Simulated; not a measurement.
Input (RPA@PBE/cc-pVQZ):

Input:
```yaml
crystal:
  periodic: [false, false, false]
  atoms:
    - {symbol: Ge, position_ang: [0.12479530, -0.15344757, 0.38922737]}
    - {symbol: F, position_ang: [-1.03543107, 1.26251534, 0.24928679]}
    - {symbol: F, position_ang: [1.34647377, 0.50266349, -0.81396818]}
    - {symbol: F, position_ang: [-0.75475931, -1.21958748, -0.81923815]}
basis:
  gaussian:
    orbitals: cc-pVQZ
hamiltonian:
  xc: pbe
total_charge: -1
magnetization: {spin_polarized: false}
correlation: {method: rpa, electrons: outside_noble_gas}
```

End of the output:

```
integrals: 0.51 GiB planned
1458 factors; integrals over basis functions are off by at most 1.1e-3 eV
mean field: 1.46 GiB planned
mean field evaluation 1: about -64662.8153 eV, gradient 2.3e1 eV
mean field evaluation 2: about -64662.8101 eV, gradient 2.3e1 eV
mean field evaluation 4: about -64663.3248 eV, gradient 3.9e0 eV
mean field evaluation 8: about -64663.3449 eV, gradient 2.2e-2 eV
mean field evaluation 16: about -64663.3449 eV, gradient 4.4e-6 eV
mean field -64663.34490018 eV, -2376.3340946922 hartree, gradient 4.4e-6 eV, S^2 0.000000; 0 other end points of the search recorded, 0 dependent functions left out
17 core orbitals not correlated
reference -64599.04748013 eV, -2373.9712080879 hartree; 13, 13 occupied and 203, 203 virtual orbitals, 1458 factors
Total energy: -64638.91345360 eV, -2375.4362555908 hartree
```
